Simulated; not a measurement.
Polarisability of neutral curium, [Rn] 5f7 6d1 7s2, at imaginary frequency. Method: scalar-relativistic Kohn-Sham, LB94 model potential, spin-polarised, spherical densities, finite nucleus; open shells are filled with parallel spins first (spin-orbit coupling, left out, can overturn this in heavy ions); Fermi nuclear charge, rms radius 5.8153 fm; computed with a radial shooting solver on a logarithmic mesh with Libxc functionals. Response by self-consistent Sternheimer equations with the Hartree and adiabatic LDA kernel, the relativistic mass of each level held fixed and spin-orbit coupling left out.

| w (hartree) | alpha1(iw) (bohr^3) |
|---|---|
| 0.00266 | 93.89 |
| 0.0143 | 93.22 |
| 0.0360 | 89.71 |
| 0.0697 | 80.46 |
| 0.118 | 65.02 |
| 0.186 | 47.18 |
| 0.280 | 31.74 |
| 0.413 | 20.64 |
| 0.605 | 13.33 |
| 0.892 | 8.555 |
| 1.35 | 5.294 |
| 2.12 | 3.003 |
| 3.59 | 1.464 |
| 6.94 | 0.5434 |
| 17.5 | 0.1197 |

Static values: alpha1 = 93.92 bohr^3 (13.92 angstrom^3; uncoupled 174.2). C6 = 1320, triple-dipole C9 = 85680 atomic units. One-pole (London) frequency 4 C6 / (3 alpha1^2) = 0.200 hartree, against 0.234 for minus the highest occupied eigenvalue. Recommended static value: 144 bohr^3 (Schwerdtfeger and Nagle, 2023 table).

Cost: the run behind this needed 3.5 s of wall time on one thread (processor not recorded).
